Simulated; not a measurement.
Sb III, 49 electrons, occupied as [Kr] 4d9.75 5s2 5p1 4f0.25 (fractional occupations, a model configuration). All-electron calculation, Dirac Kohn-Sham, LDA (Slater exchange, Perdew-Wang correlation), spin-unpolarised, spherical densities, point nucleus; open shells are shared between the two j in proportion to 2j + 1. Program: a radial shooting solver on a logarithmic mesh with Libxc functionals.

Unscreened Slater integrals over Kohn-Sham orbitals (eV). Large and small components are both included.

| integral | value |
|---|---|
| F0(4f7/2,4f7/2) | 4.5273 |
| F2(4f7/2,4f7/2) | 2.2214 |
| F4(4f7/2,4f7/2) | 1.4182 |
| F6(4f7/2,4f7/2) | 1.0288 |
| F0(4f7/2,4f5/2) | 4.5292 |
| F2(4f7/2,4f5/2) | 2.2216 |
| F4(4f7/2,4f5/2) | 1.4182 |
| G2(4f7/2,4f5/2) | 2.2215 |
| G4(4f7/2,4f5/2) | 1.4181 |
| G6(4f7/2,4f5/2) | 1.0287 |
| F0(4f7/2,5p3/2) | 5.7992 |
| F2(4f7/2,5p3/2) | 2.0572 |
| G2(4f7/2,5p3/2) | 1.4412 |
| G4(4f7/2,5p3/2) | 0.95057 |
| F0(4f7/2,5p1/2) | 5.8277 |
| G4(4f7/2,5p1/2) | 0.90556 |
| F0(4f5/2,4f5/2) | 4.5310 |
| F2(4f5/2,4f5/2) | 2.2218 |
| F4(4f5/2,4f5/2) | 1.4182 |
| F0(4f5/2,5p3/2) | 5.8045 |
| F2(4f5/2,5p3/2) | 2.0607 |
| G2(4f5/2,5p3/2) | 1.4448 |
| G4(4f5/2,5p3/2) | 0.95295 |
| F0(4f5/2,5p1/2) | 5.8332 |
| G2(4f5/2,5p1/2) | 1.3790 |
| F0(5p3/2,5p3/2) | 9.9650 |
| F2(5p3/2,5p3/2) | 5.3963 |
| F0(5p3/2,5p1/2) | 10.129 |
| G2(5p3/2,5p1/2) | 5.4636 |
| F0(5p1/2,5p1/2) | 10.304 |

The calculation behind this took 0.18 s of wall time on one thread (processor not recorded).
